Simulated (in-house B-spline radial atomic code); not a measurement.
# Ionising Bh³⁺ with different functionals

Computed with a radial B-spline atomic code at the basis-set limit: four-component Dirac-Coulomb Hamiltonian, Fermi nucleus of rms radius 5.97332 fm, spin-restricted, spherical fractional occupations for the functionals. The ionisation energy is the difference of two self-consistent energies, [Rn] 5f14 6d4 → [Rn] 5f14 6d3, without Breit or QED terms; ε is the level of the shell that loses the electron (mean over j). The electron is taken from both j subshells in proportion to 2j + 1, so the result is a j average, not the step between ground levels.

Hybrids are left out here: with spherical fractional occupations of an open shell their exact exchange keeps a self-interaction that integer-occupation calculations don't have.

| method | rung | ΔSCF (eV) | -ε(6d) (eV) |
| --- | --- | --- | --- |
| LDA VWN5 | LDA | 36.80 | 31.19 |
| relativistic LDA | LDA | 36.81 | 31.20 |
| LDA PW92 | LDA | 36.80 | 31.19 |
| LDA exchange-only | LDA | 35.33 | 29.76 |
| PBE | GGA | 36.40 | 30.81 |
| PBEsol | GGA | 36.46 | 30.87 |
| BLYP | GGA | 36.36 | 30.76 |
| RPBE | GGA | 36.28 | 30.69 |
| PW91 | GGA | ? | ? |
| BP86 | GGA | 36.55 | 30.97 |
| AM05 | GGA | ? | ? |
| OLYP | GGA | 36.30 | 30.69 |

(1) What does PW91 give?

(2) What does AM05 give?

(3) How do they compare with the NIST value?

## Answers

(1) ΔSCF 36.50 eV, and -ε(6d) = 30.90 eV.

(2) ΔSCF 36.46 eV, and -ε(6d) = 30.86 eV.

(3) NIST lists 37.3 eV ± 0.5 (semi-empirical, ground level to ground level). Errors run from -1.97 to -0.49 eV; relativistic LDA is closest (-0.49 eV), though others lie within the uncertainty of it, and part of that can be cancellation, since the calculations leave out Breit-QED terms, spin polarisation, the choice among j levels, multiplet and fine-structure energies.

Time and hardware: 12 timed runs behind this took 2.8 to 3.2 s of wall time each (median 3.1 s), on one thread (processor not recorded).
